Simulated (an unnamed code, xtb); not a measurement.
One start, two levels: C2H8GaN (intended: SMILES C[N](C)[GaH2]), torsions set: H5-C1-N2-Ga4 = 60 deg, Ga4-N2-C3-H8 = -60 deg, C1-N2-Ga4-H11 = -120 deg.

```xyz
12

C     -1.3225     0.2966     0.0964
N      0.0629     0.6823    -0.1489
C      0.8047     0.3546     1.0711
Ga     0.7609    -0.3822    -1.6427
H     -1.4056    -0.7636     0.3510
H     -1.7195     0.8985     0.9485
H     -1.9273     0.4778    -0.8285
H      0.7134    -0.6978     1.3298
H      0.4511     1.0317     1.8798
H      1.8754     0.5864     0.8260
H      2.0338    -1.3132    -1.3413
H     -0.3274    -1.1711    -2.5413
```
Charge 0, spin multiplicity 1.

With GFN2-xTB in xtb the first stationary point (minimum) lies 15.2 kcal/mol below the start; the intended bonds are there; point group C2v.

Problem. What does PBE0/def2-TZVP, restricted in the unnamed code give from the same start?

Solution. The same connectivity: the first stationary point (minimum) lies 26.1 kcal/mol below the start; the intended bonds are there; point group C2v.
Bond lengths (Å): C1–N2 1.440, C1–H5 1.100, C1–H6 1.100, C1–H7 1.092, N2–C3 1.440, N2–Ga4 1.822, C3–H8 1.100, C3–H9 1.100, C3–H10 1.092, Ga4–H11 1.562, Ga4–H12 1.562; angles (°): N2–C1–H5 111.6, N2–C1–H6 111.6, N2–C1–H7 110.8, H5–C1–H6 107.0, H5–C1–H7 107.9, H6–C1–H7 107.9, C1–N2–C3 112.8, C1–N2–Ga4 123.6, C3–N2–Ga4 123.6, N2–C3–H8 111.6, N2–C3–H9 111.6, N2–C3–H10 110.8, H8–C3–H9 107.0, H8–C3–H10 107.9 (the first ones only).  Bonds are judged by distance (1.2 times the sum of covalent radii, 1.32 for bridging hydrogen, 1.5 where pieces are held stiffly; atoms across a flat four-ring of two O, N, S or halogen bridges, and doubly bridged s-block atoms, are not joined).
